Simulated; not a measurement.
Species: Hs IV. Configuration: [Rn] 5f14 6d4 7f1 (not the ground configuration). All-electron calculation, scalar-relativistic Kohn-Sham, PBEsol, spin-polarised, spherical densities, finite nucleus; open shells are filled with parallel spins first (spin-orbit coupling, left out, can overturn this in heavy ions); Fermi nuclear charge, rms radius 5.97 fm (estimated from 0.836 A^(1/3) + 0.57 fm). Program: a radial shooting solver on a logarithmic mesh with Libxc functionals.

Unscreened Slater integrals over Kohn-Sham orbitals (eV). They are taken over the spin-up orbitals.

integral,value
"F0(7f,7f)",3.5478
"F2(7f,7f)",1.8621
"F4(7f,7f)",1.2988
"F6(7f,7f)",0.99819
"F0(7f,6d)",4.8816
"F2(7f,6d)",1.0779
"F4(7f,6d)",0.56869
"G1(7f,6d)",0.86224
"G3(7f,6d)",0.56133
"G5(7f,6d)",0.40948
"F0(7f,5f)",5.0833
"F2(7f,5f)",0.44770
"F4(7f,5f)",0.17006
"F6(7f,5f)",0.10283
"G0(7f,5f)",0.099917
"G2(7f,5f)",0.11718
"G4(7f,5f)",0.094093
"G6(7f,5f)",0.074996
"F0(7f,6p)",4.9896
"F2(7f,6p)",0.78047
"G2(7f,6p)",0.28660
"G4(7f,6p)",0.20709
"F0(6d,6d)",13.953
"F2(6d,6d)",7.5896
"F4(6d,6d)",5.1345
"F0(6d,5f)",17.200
"F2(6d,5f)",5.3200
"F4(6d,5f)",2.6966
"G1(6d,5f)",2.0243
"G3(6d,5f)",1.7625
"G5(6d,5f)",1.4045
"F0(6d,6p)",15.806
"F2(6d,6p)",7.8966
"G1(6d,6p)",8.8814
"G3(6d,6p)",5.6245
"F0(5f,5f)",30.699
"F2(5f,5f)",15.549
"F4(5f,5f)",10.313
"F6(5f,5f)",7.6410
"F0(5f,6p)",22.292
"F2(5f,6p)",9.1617
"G2(5f,6p)",4.7665
"G4(5f,6p)",3.7252
"F0(6p,6p)",19.125
"F2(6p,6p)",10.520

Derived for the open shells (J is the average intra-shell exchange parameter used in DFT+U). 6d: Racah B = F2/49 - 5 F4/441 = 0.09668 eV, C = 35 F4/441 = 0.4075 eV, C/B = 4.22, F4/F2 = 0.677, J = (F2 + F4)/14 = 0.9089 eV. 7f: F4/F2 = 0.697, F6/F2 = 0.536, J = (286 F2 + 195 F4 + 250 F6)/6435 = 0.1609 eV.

The calculation behind this needed 0.41 s on one thread (processor not recorded).
